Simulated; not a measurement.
Method: PBE-D3(BJ)/def2-SVPD // PBE0-D3(BJ)/def2-SVP. Isolated molecules, 0 K electronic values unless said otherwise.

Reference species: B9- wheel (charge -1, multiplicity 1).

```json
{
  "HOMO": "-1.09 eV"
}
```

Changed species: B19- (B6 wheel inside B13).

Question: Predict the effect on the HOMO.

Answer: the HOMO drops by 1.46 eV, to -2.55 eV.
